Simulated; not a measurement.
`[F][Sn]([F])([F])[SH]` + dimethylamine → `C[N](C)[Sn]([F])([F])[F]` + H₂S  (ligand exchange at the Sn–S bond)

Program: an electronic-structure code. Geometries: PBE0-D4/def2-TZVP. ΔE: electronic, gas phase. CBS: MP2 limit from def2 TZ/QZ plus the TZ coupled-cluster correction, frozen cores. This one scheme is used for every species. Functionals use def2-TZVPP. B3LYP here is the variant with VWN-RPA as its local correlation; programs differ in this. def2 core potentials past Kr. For Sn outer-core shells are correlated without core-valence functions, which leaves a few kJ/mol of doubt a bond. Each species was taken in one conformer, which may not be the lowest.

```tsv
level	ΔE (kJ/mol)	difference from CCSD(T)/CBS
LDA (SPW92)	59.1	8.2
PBE-D4	61.6	10.7
r2SCAN-D4	60.9	10.0
B3LYP-D4	57.9	7.0
B3LYP	64.7	13.8
r2SCANh	63.3	12.4
CAM-B3LYP	59.7	8.8
LC-ωPBE	58.8	7.9
RPA@PBE/def2-TZVPP	45.2	-5.7
CCSD(T)/def2-SVP	46.6	-4.3
HF/def2-TZVPP	65.8	14.9
SCS-MP2/def2-TZVPP	49.2	-1.7
HF/def2-QZVPP	65.7	14.8
MP2/def2-QZVPP	50.3	-0.6
SCS-MP2/def2-QZVPP	50.5	-0.4
HF/CBS(def2)	65.7	14.8
CCSD(T)/CBS	50.9	0
```

Largest T1 diagnostic among the species: 0.015.

At CCSD(T), def2-SVP lies −4.3 kJ/mol from the extrapolated value and def2-TZVPP −1.9 kJ/mol. Leaving LDA and LC-ωPBE aside and taking each functional with its dispersion term where it has one, the values, not all of them listed here, spread over 8.7 kJ/mol, from ωB97X-V to B97M-V. LDA lies −6.9 kJ/mol from PBE without D4. The D4 term adds −6.8 kJ/mol with B3LYP and −4.0 kJ/mol with PBE0; it sums over pairs of atoms, weighted by their polarisabilities, and B3LYP, whose exchange is more repulsive, gets the larger term.

CCSD(T)/CBS has its own doubt, a few kJ/mol and more with outer-core shells, so smaller differences from it don't rank the levels.

Wall times of runs on species here (3 to 13 atoms): PBE-D4/def2-TZVPP single point (4 runs), 0.2 to 13 s each on 2 to 4 threads, plus one NVIDIA H100 GPU for one of the runs; PBE0-D4/def2-TZVP vibrational analysis (4 runs), 2.9 s to 1.9 min each on 2 to 4 threads, plus one NVIDIA H100 GPU for one of the runs. The processor was AMD EPYC 7R13 (where recorded). Some hosts and some GPUs were shared with other jobs. The program was a development build.
